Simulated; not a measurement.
Results of a calculation; reference values are marked as such.
Dynamic dipole polarisability and lines of the krypton ion Kr25+, [Ne] 3s1. Level of theory: non-relativistic Kohn-Sham, PBE, spin-polarised, spherical densities, point nucleus; open shells are filled with parallel spins first (a radial shooting solver on a logarithmic mesh with Libxc functionals). Time-dependent linear response with the Hartree and adiabatic LDA kernel, continuum included through the Sternheimer equations. Lines are the poles of the dipole polarisability below minus the highest occupied eigenvalue, found on a grid refined at the orbital gaps; the lowest seven at most are given, and weak or close lines can be missed. The first line takes the name of the lowest orbital gap if no other gap lies below it; otherwise a line is named after a gap within 0.6 % of it, if that gap stands alone.

photon energy (eV),alpha (bohr^3)
0,0.05841
19.165,0.06578
95.827,-0.02740
172.49,-0.004747
249.15,-0.0005904
325.81,0.0009254
402.47,0.001961
479.13,0.003453
555.79,0.02213
632.46,-0.001443
709.12,0.0005864
785.78,0.005437
862.44,0.0007876
939.10,0.0006302
1015.8,0.001434
1092.4,0.002037

Lines (eV, oscillator strength): 56.304 (22.02 nm, 3s-3p), f = 0.241; 565.66 (2.192 nm, 3s-4p), f = 0.313; 794.50 (1.561 nm, 3s-5p), f = 0.0869; 912.96 (1.358 nm, 3s-6p), f = 0.0384; 982.61 (1.262 nm, 3s-7p), f = 0.0208; 1027.1 (1.207 nm, 3s-8p), f = 0.0127; 1057.3 (1.173 nm, unassigned), f = 0.00841. Higher lines, where found, are left out when the end of the mesh affects them. Those listed give 98 % of the static polarisability (sum of f/w^2). Orbital energy gaps for comparison: 3s-3p 52.698 eV; 3s-4p 567.81 eV; 3s-5p 795.35 eV; 3s-6p 913.39 eV; 3s-7p 982.87 eV.

Timing: the run behind this took 4.3 s (wall time) on one thread (processor not recorded).
